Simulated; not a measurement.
Program: an electronic-structure code. Geometries: PBE0-D4/def2-TZVP. ΔE: electronic, gas phase. CBS: MP2 limit from def2 TZ/QZ plus the TZ coupled-cluster correction, frozen cores. DFT in def2-TZVPP. B3LYP here is the variant with VWN-RPA as its local correlation; programs differ in this. One conformer a species, not always the lowest.

Reaction (formal exchange of groups at the Si–Si bond): `[SiH3][SiH]1CBC1` + `C=CSC` → `B1C[SiH2]C1` + `C=CSC[SiH3]`

`[SiH3][SiH]1CBC1`:

Z-matrix (Å, degrees):
```
Si
C 1 1.927
B 1 2.182 2 43.8
Si 1 2.332 2 117.7 3 90.5
C 1 1.927 2 81.4 3 -26.3
H 1 1.487 2 112.6 3 -137.3
H 2 1.085 1 125.0 3 -119.2
H 2 1.094 1 100.3 3 115.5
H 3 1.199 1 126.8 2 109.6
H 4 1.488 1 110.5 2 72.2
H 4 1.488 1 110.5 2 -167.8
H 4 1.487 1 109.6 2 -47.8
H 5 1.094 1 100.3 2 -89.2
H 5 1.085 1 125.0 2 145.5
```

`C=CSC`:

Z-matrix (Å, degrees):
```
C
S 1 1.798
H 1 1.091 2 110.9
H 1 1.090 2 111.4 3 123.0
H 1 1.090 2 106.7 3 -118.1
C 2 1.743 1 100.4 3 -56.8
C 6 1.328 2 124.2 1 -158.2
H 6 1.087 2 115.0 1 25.2
H 7 1.083 6 120.4 2 -175.1
H 7 1.084 6 122.0 2 4.0
```

`B1C[SiH2]C1`:

Cartesian coordinates in Å:
```
B 0.342 0.687 -0.844
C 1.013 -0.670 -0.490
Si -0.624 -0.738 0.497
C -0.432 1.164 0.418
H 0.027 0.992 -1.960
H 1.741 -0.643 0.328
H 1.315 -1.375 -1.258
H -1.795 -1.311 -0.210
H -0.516 -1.325 1.855
H -1.248 1.877 0.352
H 0.176 1.342 1.311
```

`C=CSC[SiH3]`:

```xyz
13

C     1.869    1.336    1.319
C     0.640    1.023    0.924
S    -0.206   -0.416    1.429
C    -1.398   -0.609    0.081
Si   -0.579   -1.123   -1.534
H     2.464    0.667    1.930
H     2.306    2.289    1.047
H     0.063    1.705    0.305
H    -2.081   -1.396    0.413
H    -1.992    0.303   -0.020
H     0.120   -2.417   -1.336
H    -1.606   -1.274   -2.602
H     0.400   -0.089   -1.957
```

```json
{"level": "PBE-D4", "ΔE (kJ/mol)": "22.5", "difference from CCSD(T)/CBS": "12.8"}
{"level": "r2SCAN-D4", "ΔE (kJ/mol)": "15.5", "difference from CCSD(T)/CBS": "5.8"}
{"level": "PBE0-D4", "ΔE (kJ/mol)": "19.6", "difference from CCSD(T)/CBS": "9.9"}
{"level": "B3LYP-D4", "ΔE (kJ/mol)": "12.5", "difference from CCSD(T)/CBS": "2.8"}
{"level": "ωB97X-V", "ΔE (kJ/mol)": "11.3", "difference from CCSD(T)/CBS": "1.6"}
{"level": "B2PLYP", "ΔE (kJ/mol)": "10.6", "difference from CCSD(T)/CBS": "0.9"}
{"level": "PBE", "ΔE (kJ/mol)": "23.5", "difference from CCSD(T)/CBS": "13.8"}
{"level": "r2SCAN", "ΔE (kJ/mol)": "15.6", "difference from CCSD(T)/CBS": "5.9"}
{"level": "PBE0", "ΔE (kJ/mol)": "20.3", "difference from CCSD(T)/CBS": "10.6"}
{"level": "B3LYP", "ΔE (kJ/mol)": "14.3", "difference from CCSD(T)/CBS": "4.6"}
{"level": "CCSD/def2-TZVPP", "ΔE (kJ/mol)": "9.8", "difference from CCSD(T)/CBS": "0.1"}
{"level": "CCSD(T)/def2-TZVPP", "ΔE (kJ/mol)": "10.7", "difference from CCSD(T)/CBS": "1.0"}
{"level": "HF/def2-QZVPP", "ΔE (kJ/mol)": "5.4", "difference from CCSD(T)/CBS": "-4.3"}
{"level": "MP2/def2-QZVPP", "ΔE (kJ/mol)": "4.5", "difference from CCSD(T)/CBS": "-5.2"}
{"level": "SCS-MP2/def2-QZVPP", "ΔE (kJ/mol)": "4.3", "difference from CCSD(T)/CBS": "-5.4"}
{"level": "HF/CBS(def2)", "ΔE (kJ/mol)": "5.3", "difference from CCSD(T)/CBS": "-4.4"}
{"level": "CCSD(T)/CBS", "ΔE (kJ/mol)": "9.7", "difference from CCSD(T)/CBS": "0"}
```

Largest T1 diagnostic among the species: 0.013.

From PBE to PBE0 (25 % exact exchange), in def2-TZVPP and without D4, ΔE moves by −3.2 kJ/mol.

CCSD(T)/CBS has its own doubt, a few kJ/mol and more with outer-core shells, so smaller differences from it don't rank the levels.

Wall times of runs on species here (10 to 14 atoms): PBE-D4/def2-TZVPP single point (4 runs), 2.2 to 4.6 s each; r2SCAN-D4/def2-TZVPP single point (4 runs), 3.2 to 9.1 s each; B3LYP-D4/def2-TZVPP single point (4 runs), 4 to 10 s each; MP2/def2-QZVPP single point (4 runs), 22 to 54 s each; PBE0-D4/def2-TZVP relaxation (4 runs), 27 to 62 s each; CCSD(T)/def2-TZVPP single point (4 runs), 75 s to 17 min each. They ran on 2 to 4 threads of Arm Neoverse V1 or Intel Xeon 6975P-C (where recorded). Some hosts were shared with other jobs. The program was a development build.
